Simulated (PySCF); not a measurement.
**Ionisation energy of At⁺ by level of theory**

At⁺ [Xe] 4f14 5d10 6s2 6p4 (3P) → At²⁺ [Xe] 4f14 5d10 6s2 6p3 (4S), as a difference of total energies. Computed with PySCF 2.14 in aug-cc-pwCVTZ-DK3 (11s10p8d5f1g, 125 functions), with the spin-free X2C one-electron Hamiltonian (Gaussian nucleus). The calculations carry no spin-orbit coupling.

| method | ionisation energy (eV) |
| --- | --- |
| UHF | 16.658 |
| r2SCANh | 17.701 |
| MN15 | 17.812 |

Spin-orbit coupling is strong in these open shells (close to jj coupling). The scalar numbers leave it out and a first-order estimate fails, so it can dominate the gap to the real levels.

For comparison: 17.88 ± 0.02 eV (semi-empirical (NIST evaluation); NIST Atomic Spectra Database, ionization energies).
